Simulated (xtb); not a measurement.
C$_{2}$H$_{7}$OSi, charge +1, singlet, at a GFN2-xTB geometry (a state made from the parent by changing its charge), atoms displaced at random by about 0.05 Å a coordinate; GFN1-xTB run with xtb 6.7.1.

The xtb input:
```
$ xtb mol.xyz --gfn 1 --chrg 1 --opt tight --json

# file mol.xyz
11

C      1.72415348    -0.77959147     0.19666305
Si    -0.09676394    -0.00977781     0.04168940
C     -1.80099861    -0.67164089     0.27086115
O      0.13705192     1.47911737    -0.46880006
H      1.86588783    -1.05112337     1.22779656
H      1.76500568    -1.54854435    -0.41948521
H      2.37967679    -0.19444728    -0.09493917
H     -2.30699175    -0.71497076    -0.61449061
H     -2.30965365    -0.07257968     1.09505766
H     -1.64892788    -1.83515464     0.76728636
H     -0.56555607     2.22137938    -0.85099685
```

Question: Predict the main parts of the log of this xtb run.

Answer: 
```
   ID    Z sym.   atoms
    1    6 C      1, 3
    2   14 Si     2
    3    8 O      4
    4    1 H      5-11

           -------------------------------------------------
          |                Calculation Setup                |
           -------------------------------------------------

           -------------------------------------------------
          |                 G F N 1 - x T B                 |
           -------------------------------------------------

          ...................................................
          :                      SETUP                      :
          :.................................................:
          :  # basis functions                  36          :
          :  # atomic orbitals                  35          :
          :  # shells                           23          :
          :  # electrons                        24          :
          :  # halogen bonds                     0          :
          :  max. iterations                   250          :
          :  Hamiltonian                  GFN1-xTB          :
          :  restarted?                      false          :
          :  GBSA solvation                  false          :
          :  PC potential                    false          :
          :  electronic temp.          300.0000000     K    :
          :  accuracy                    1.0000000          :
          :  -> integral cutoff          0.2500000E+02      :
          :  -> integral neglect         0.1000000E-07      :
          :  -> SCF convergence          0.1000000E-05 Eh   :
          :  -> wf. convergence          0.2000000E-04 e    :
          :  Broyden damping             0.4000000          :
          :  net charge                          1          :
          :  unpaired electrons                  0          :
          ...................................................

 iter      E             dE          RMSdq      gap      omega  full diag
   1    -14.2799769 -0.142800E+02  0.786E+00    4.64       0.0  T
   2    -14.2957174 -0.157405E-01  0.449E+00    4.36       1.0  T
   3    -14.2691158  0.266017E-01  0.130E+00    4.92       1.0  T
   4    -14.3000851 -0.309693E-01  0.229E-01    4.56       1.0  T
   5    -14.3006031 -0.518033E-03  0.997E-02    4.62       1.0  T
   6    -14.3007080 -0.104857E-03  0.165E-02    4.60       1.8  T
   7    -14.3007105 -0.251914E-05  0.614E-03    4.59       4.9  T
[...]
 * total energy  :   -14.1715488 Eh     change       -0.1388221E-02 Eh
 * total energy  :   -14.1727388 Eh     change       -0.1189979E-02 Eh
 * total energy  :   -14.1740146 Eh     change       -0.1275847E-02 Eh
 * total energy  :   -14.1743111 Eh     change       -0.2964540E-03 Eh
 * total energy  :   -14.1746339 Eh     change       -0.3227697E-03 Eh
 * total energy  :   -14.1747464 Eh     change       -0.1125311E-03 Eh
 * total energy  :   -14.1748153 Eh     change       -0.6889069E-04 Eh
 * total energy  :   -14.1748780 Eh     change       -0.6276738E-04 Eh
 * total energy  :   -14.1749065 Eh     change       -0.2843644E-04 Eh
 * total energy  :   -14.1749140 Eh     change       -0.7491794E-05 Eh
 * total energy  :   -14.1749159 Eh     change       -0.1966517E-05 Eh
 * total energy  :   -14.1749163 Eh     change       -0.3634123E-06 Eh
   *** GEOMETRY OPTIMIZATION CONVERGED AFTER 16 ITERATIONS ***
         :: total energy             -14.174916301727 Eh    ::
[...]
      -------------------------------------------------------------
                  HL-Gap            0.1796429 Eh            4.8883 eV
             Fermi-level           -0.5410187 Eh          -14.7219 eV

  Mulliken/CM5 charges         n(s)   n(p)   n(d)
     1C    -0.11439 -0.22019   1.007  3.108  0.000
     2Si    0.63251  0.51884   1.273  1.216  0.879
     3C    -0.11430 -0.21993   1.007  3.107  0.000
     4O    -0.43100 -0.60554   1.622  4.809  0.000
     5H     0.09868  0.15256   0.901  0.000  0.000
     6H     0.09875  0.15262   0.901  0.000  0.000
     7H     0.10199  0.15663   0.898  0.000  0.000
     8H     0.10439  0.15865   0.896  0.000  0.000
     9H     0.10438  0.15864   0.896  0.000  0.000
    10H     0.09024  0.14413   0.910  0.000  0.000
    11H     0.42874  0.60359   0.571  0.000  0.000

Wiberg/Mayer (AO) data.
largest (>0.10) Wiberg bond orders for each atom

 ---------------------------------------------------------------------------
     #   Z sym  total        # sym  WBO       # sym  WBO       # sym  WBO
 ---------------------------------------------------------------------------
     1   6 C    3.995 --     2 Si   1.099     7 H    0.923     5 H    0.919
                             6 H    0.919     3 C    0.105
     2  14 Si   4.179 --     4 O    1.586     3 C    1.101     1 C    1.099
     3   6 C    3.995 --     2 Si   1.101    10 H    0.932     9 H    0.914
                             8 H    0.914     1 C    0.105
     4   8 O    2.421 --     2 Si   1.586    11 H    0.782
     5   1 H    0.989 --     1 C    0.919
     6   1 H    0.989 --     1 C    0.919
     7   1 H    0.989 --     1 C    0.923
     8   1 H    0.988 --     3 C    0.914
     9   1 H    0.988 --     3 C    0.914
    10   1 H    0.991 --     3 C    0.932
    11   1 H    0.815 --     4 O    0.782
 ---------------------------------------------------------------------------

Topologies differ in total number of bonds
Writing topology from bond orders to xtbtopo.mol

 dipole moment from electron density (au)
     X       Y       Z
  -0.1677   0.0981  -0.0353  total (Debye):    0.502

optimized geometry written to: xtbopt.xyz

           -------------------------------------------------
          | TOTAL ENERGY              -14.174916301727 Eh   |
          | GRADIENT NORM               0.000308097306 Eh/α |
          | HOMO-LUMO GAP               4.888332261429 eV   |
           -------------------------------------------------
```
